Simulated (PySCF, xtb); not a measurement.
C₃H₂F₆O. Atoms are numbered in the order given.

```xyz
12

O     -0.0683     1.8495    -0.1694
C     -0.0361     0.5077    -0.5386
C      1.2997    -0.0607    -0.0460
F      2.3071     0.5347    -0.6927
F      1.4734     0.1267     1.2612
F      1.3647    -1.3769    -0.2972
C     -1.2599    -0.2409     0.0138
F     -1.3692    -1.4635    -0.5118
F     -2.3636     0.4575    -0.3335
F     -1.2492    -0.3474     1.3416
H     -0.8914     2.2384    -0.4942
H     -0.0515     0.3495    -1.6345
```

Coordinates come from a B3LYP-D3(BJ)/def2-SVP optimisation. One conformer was computed; it need not be the lowest.

These are IEF-PCM-PBE0/def2-SVP (PySCF) values and carry that method's errors.

The values are the electrostatic part of the solvation free energy, E(continuum) − E(gas) at the gas-phase geometry, in a cavity of scaled van der Waals radii (PySCF's table); cavitation and dispersion terms are not included. In vacuum the orbital gap is 10.32 eV. The dipole moment in vacuum is 2.44 D.

| solvent | ε | ΔG(elec) (kcal/mol) | dipole (D) | gap (eV) |
|---|---|---|---|---|
| water | 78.36 | (withheld) | (withheld) | (withheld) |
| chloroform | 4.71 | -4.0 | 2.84 | 10.54 |
| toluene | 2.37 | -2.6 | 2.70 | 10.47 |

Problem. Fill in the missing entries. (The exact figures need the calculation; the answer reports its results.)

Solution. 
- water, ΔG(elec) (kcal/mol): -5.8
- water, dipole (D): 3.03
- water, gap (eV): 10.62

For comparison, GFN2-xTB/ALPB(water) (xtb, at the GFN2-xTB geometry, all terms of that model) gives -5.4 kcal/mol.
